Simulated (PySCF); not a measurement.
**Structure elucidation problem**

Molecular formula: C₃H₃F₃O₂. Simulated spectra:

¹H NMR (500 MHz, computed): δ 4.09 (s, 3H).

¹³C{¹H} NMR (computed): δ 165.0 (C), 124.6 (C), 55.6 (CH3).

PySCF 2.14.0 with density-fitted response routines calculation with geometry: GFN2-xTB and GIAO PBE0/pcSseg-1 shieldings; gas phase, one computed conformer, equivalent nuclei averaged, non-relativistic.

δ = σ(ref) − σ, references computed at the same level: ¹H (31.72 ppm) and ¹³C (186.93 ppm) against TMS.

**Question.** Deduce the structure.

**Answer.** 
1. Rings plus π bonds: 1 (no ring in the answer).
2. 3 carbon signals for 3 carbons: no two carbons are equivalent.
3. Carbon types of the structure: 2 × C, 1 × CH3, which accounts for all hydrogens.
4. δC 165.0: ester carbonyl carbon; lone-pair donation from the attached heteroatom keeps it upfield of a ketone carbonyl.
5. δC 124.6: CF3 carbon; 3 electronegative neighbours deshield it.
6. δC 55.6: methyl carbon bonded to O; the inductive effect lowers its shielding.
7. δH 4.09: hydrogen on a methyl carbon bonded to O; its carbon carries O, hence the downfield position.

Structure: SMILES COC(=O)C(F)(F)F.

This is the structure that produced the data.

Splittings by ¹⁹F in the carbon and heteronuclear signals aren't shown, as no couplings were computed. Shifts are as computed. Against solution values, carbons near 30 ppm lie about +3 ppm off and those near 130 ppm about +5 ppm. Of 1211 compounds with measured shifts, 218 miss one by over three times the rms of a fit or turn the order of signals round; such compounds aren't used in these exercises.

Run time: the PBE0/pcSseg-1 NMR shielding run behind this (11 atoms in its input) needed 12 s on one thread (processor not recorded).
